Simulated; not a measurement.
Bond length: PBE against B3LYP (VWN5) for 6 species with C–Si bonds (Å; each level at its own relaxed geometries; where no basis is named, def2-SVP; DFT functionals carry a dispersion term only where D3 is named).

```json
[
 {"species": "Si(Me)2(NMe2)2, singlet", "quantity": "mean C–Si bond", "PBE": "1.895", "B3LYP (VWN5)": "1.891", "PBE − B3LYP (VWN5)": "+0.004"},
 {"species": "Si(Me)(OEt)2H, singlet", "quantity": "mean C–Si bond", "PBE": "1.873", "B3LYP (VWN5)": "1.869", "PBE − B3LYP (VWN5)": "+0.004"},
 {"species": "bis(trimethylsilyl) selenide, singlet", "quantity": "mean C–Si bond", "PBE": "1.894", "B3LYP (VWN5)": "1.890", "PBE − B3LYP (VWN5)": "+0.004"},
 {"species": "Si(Me)(OMe)3, singlet", "quantity": "mean C–Si bond", "PBE": "1.866", "B3LYP (VWN5)": "1.862", "PBE − B3LYP (VWN5)": "+0.004"},
 {"species": "hexamethylcyclotrisiloxane, singlet", "quantity": "mean C–Si bond", "PBE": "1.875", "B3LYP (VWN5)": "1.871", "PBE − B3LYP (VWN5)": "+0.004"},
 {"species": "Si(Me)3(Vi), singlet", "quantity": "mean C–Si bond", "PBE": "1.895", "B3LYP (VWN5)": "1.892", "PBE − B3LYP (VWN5)": "+0.004"}
]
```

Over these rows PBE lies above B3LYP (VWN5) in 6 and below it in 0. Mean signed difference +0.004 Å (median +0.004), mean absolute 0.004 Å. All 6 differences round to +0.004 Å.

B3LYP (VWN5) is itself an approximate functional, so these are differences between two approximations. How the rows were picked: each rests on the lowest structure that B3LYP (VWN5) found for a species, here main-group singlets alone whose bonds of this kind lie within 0.06 Å of each other, and only if it has the bonds drawn (isomer and cluster sets apart). 6 such values of this class stand on points that pass the checks (modes over 15 cm⁻¹, clear bonding, no singlet with degenerate open orbitals and, where defined, T1 under 0.022 for singlets or 0.03 for open shells and <S²> within 0.1 of the pure value); species with a large T1 in CCSD(T) are not taken. For 6 of them PBE reaches like points (same bonds, angles within 12°, torsions within 30°, angle sums at three-coordinate atoms within 8°) that pass too. All of them are shown. Differences are taken before rounding.
